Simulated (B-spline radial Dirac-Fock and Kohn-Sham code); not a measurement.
# Po¹¹⁺: scattering cross sections and density moments

System: Po¹¹⁺ in the configuration [Xe] 4f14 5d5.

Model: configuration-average Dirac-Fock orbitals. Program: a radial B-spline solver.

```
Sum of ⟨r⟩                          : 28.62 bohr
Sum of ⟨r²⟩                         : 19.50 bohr²
Sum of ⟨1/r⟩                        : 664.89 per bohr
Langevin diamagnetic susceptibility : -15.4 × 10⁻⁶ cm³/mol
Lamb shielding (α²/3)Σ⟨1/r⟩         : 11800 ppm
```

Coherent scattering is the Thomson cross section weighted by f₀², without anomalous dispersion; incoherent scattering is Klein-Nishina weighted by S. The Lamb formula is the non-relativistic shielding expression. Electron correlation is left out.

```
hν (keV)  coherent (b)  incoherent (b)  incoherent per electron (b)
  8.0478          2066           8.165                        0.112
      10          1741           10.28                        0.141
      20         837.1           17.92                        0.245
      30         495.0           22.57                        0.309
      50         237.2           27.25                        0.373
     100         77.39           29.46                        0.404
     200         22.86           27.09                        0.371
     500         4.194           20.49                        0.281
```

Incoherent scattering overtakes coherent scattering between 100 and 200 keV.

Values without a named source are computed, but for edge energies of neutral atoms, which are taken from tables.
